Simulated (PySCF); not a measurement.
Trends in electronic spectra. The calculation used TDDFT B3LYP/def2-SVPD, vertical, gas phase, core orbitals frozen in the response in PySCF 2.14.0, density-fitted response routines. Geometries: GFN2-xTB; one conformer of each isolated species. Triplets are in the Tamm–Dancoff approximation. 'Strongest' means the level of largest summed f among the lowest 8 singlets; it needn't be the same kind of state in each.

Task: Rank by computed lowest singlet excitation energy, lowest first.
A. `C[C@H](F)C([SiH3])[SiH3]`
B. `C1CS[SiH2]S1`
C. `C=C[C@@H]1[C@@H]([SiH3])[P@@H]1=S`
D. `FC[SiH2]CC[SiH3]`
E. `CC[SiH2][C@@H](F)[SiH3]`

Result: C (4.69 eV), B (5.04 eV), D (6.79 eV), E (6.92 eV), A (7.50 eV).

```tsv
SMILES	S1 (eV)	HOMO (eV)	strongest (eV)	f (S1)	gap (eV)	LUMO (eV)	S1 mainly
C=C[C@@H]1[C@@H]([SiH3])[P@@H]1=S	4.69	-6.26	4.91	0.036	5.51	-0.75	H→L (53%)
C1CS[SiH2]S1	5.04	-6.83	6.66	0.001	6.15	-0.68	H-1→L (94%)
FC[SiH2]CC[SiH3]	6.79	-7.68	7.74	0.001	7.67	-0.01	H→L (98%)
CC[SiH2][C@@H](F)[SiH3]	6.92	-7.88	7.85	0.046	7.95	0.08	H→L (68%)
C[C@H](F)C([SiH3])[SiH3]	7.50	-8.38	8.01	0.020	8.40	0.02	H→L (98%)
```

H and L stand for HOMO and LUMO.

- `C=C[C@@H]1[C@@H]([SiH3])[P@@H]1=S`: Löwdin shares by element: HOMO sulfur 57%, carbon 16% or more, phosphorus 14%; LUMO carbon 39% or more, phosphorus 18%, sulfur 11% (atoms not listed hold the other 32%).
- `C1CS[SiH2]S1`: Löwdin shares by element: HOMO (one of a set within 0.03 eV) sulfur 68%, silicon 10%, carbon 6% or more (atoms not listed hold the other 16%); LUMO sulfur 53%, silicon 18%, carbon 8% or more (atoms not listed hold the other 20%).
- `FC[SiH2]CC[SiH3]`: Löwdin shares by element: HOMO carbon 39% or more, silicon 27% (atoms not listed hold the other 34%); LUMO silicon 33%, carbon 20% or more (atoms not listed hold the other 46%).
- `CC[SiH2][C@@H](F)[SiH3]`: Löwdin shares by element: HOMO carbon 32% or more, silicon 26%, fluorine 23% (atoms not listed hold the other 19%); LUMO silicon 34%, carbon 12% or more, hydrogen 7% or more (atoms not listed hold the other 47%).
- `C[C@H](F)C([SiH3])[SiH3]`: Löwdin shares by element: HOMO carbon 39% or more, silicon 27% (atoms not listed hold the other 33%); LUMO silicon 36%, hydrogen 7% or more, carbon 7% or more (atoms not listed hold the other 50%).

Cost: 5 timed runs behind this (TDDFT B3LYP/def2-SVPD; inputs of 11 to 17 atoms) took 20 to 60 s of wall time each (median 41 s), on one thread of Arm Neoverse V1 (where recorded). Some hosts were shared with other jobs, which can slow a run.
